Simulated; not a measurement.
Species: Ac XXXIII. Configuration: [Kr] 4d10 4f11 (the NIST ground configuration). Calculated with a radial shooting solver on a logarithmic mesh with Libxc functionals: non-relativistic Kohn-Sham, TPSS, spin-polarised, spherical densities, point nucleus; open shells are filled with parallel spins first (spin-orbit coupling, left out, can overturn this in heavy ions); meta-GGA in the generalised Kohn-Sham scheme; relativity is left out, which matters for an element this heavy.

Radial electron density D(r) = 4 pi r^2 rho(r):

r (bohr)  D(r) (e/bohr)  spin D(r)
0.002148          20.09  -0.000188
0.002422          24.33  -0.000228
0.002731          29.28  -0.000274
0.003079          34.99  -0.000328
0.0035            41.95  -0.000393
0.003946          49.28  -0.000462
0.004449          57.32  -0.000537
0.005016          65.93  -0.000620
0.005656          74.90  -0.000707
0.006377          83.92  -0.000797
0.007247          93.16  -0.000896
0.008171          101.0  -0.000990
0.009213          107.4   -0.00109
0.01039           112.1   -0.00119
0.01171           114.7   -0.00132
0.01331           115.1   -0.00149
0.01501           113.5   -0.00171
0.01692           110.7   -0.00203
0.01908           107.8   -0.00249
0.02151           106.3   -0.00309
0.02426           107.5   -0.00383
0.02757           113.0   -0.00468
0.03108           122.2   -0.00530
0.03505           134.4   -0.00530
0.03951           147.2   -0.00387
0.04455           157.9   0.000399
0.05023           163.5     0.0100
0.05709           162.3     0.0311
0.06437           155.3     0.0694
0.07258           146.2      0.140
0.08183           139.4      0.265
0.09226           138.6      0.479
0.1049            144.6      0.862
0.1182            152.6       1.43
0.1333            156.1       2.25
0.1503            149.6       3.38
0.1695            133.3       4.78
0.1911            113.3       6.35
0.2172            97.57       8.01
0.2448            93.85       9.24
0.2761            98.62       9.87
0.3113            103.7       9.70
0.3509            100.7       8.71
0.3957            86.29       7.08
0.4497            62.45       5.04
0.5071            39.30       3.25
0.5717            20.94       1.84
0.6446            9.329      0.893
0.7268            3.446      0.367
0.8195            1.040      0.125
0.9314           0.2268     0.0314
1.05            0.04220    0.00663
1.184          0.005985    0.00105

D(r) has 4 maxima, at r = 0.0127, 0.0523, 0.132, 0.319 bohr, and minima at 0.0219, 0.0879, 0.241 bohr, inside which lie 1.92, 11.46, 31.14 electrons.

Cost: the run behind this took 0.19 s (wall time) on one thread (processor not recorded).
